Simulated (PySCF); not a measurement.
# MSb cations for M along the halogens

PBE0 with double-zeta basis sets in PySCF, for the lowest determinant that a PBE0 search found; no spin–orbit coupling. De refers to high-spin ground-configuration atoms (the charge goes to the atom of lower measured ionisation energy or higher electron affinity, which is not always the lowest computed limit). A positive dipole points towards Sb; it is taken about the centre of mass and depends on that origin.

| M | basis | charged atom | state (unpaired electrons) | Re (Å) | ωe (cm⁻¹) | De (eV) | μ (D) |
| --- | --- | --- | --- | --- | --- | --- | --- |
| F | x2c-SVPall | Sb+ | doublet (π ↑) | 1.880 | 725 | 4.05 | 2.96 |
| Cl | def2-SVP | Sb+ | doublet (π ↑) | 2.275 | 445 | 3.48 | 2.02 |
| Br | def2-SVP | Sb+ | doublet (π ↑) | 2.404 | 313 | 3.29 | 2.92 |
| At | def2-SVP | Sb+ | doublet (π ↑) | 2.675 | 218 | n/a | 3.56 |

The shortest bond is that of SbF⁺ (1.880 Å), the longest that of SbAt⁺ (2.675 Å).

The rows differ in basis set, which adds steps of its own.

Down a group the atoms grow and get heavier, so bonds lengthen and wavenumbers fall; this series shows no clear exception.

These are scalar-relativistic numbers at best; spin–orbit coupling would shift them, the dissociation energy most. For an ion De counts to the pair picked by the measured ionisation energies or electron affinities, which need not be the lowest pair at this level. States were picked by a PBE0 search and need not be the measured ground states.
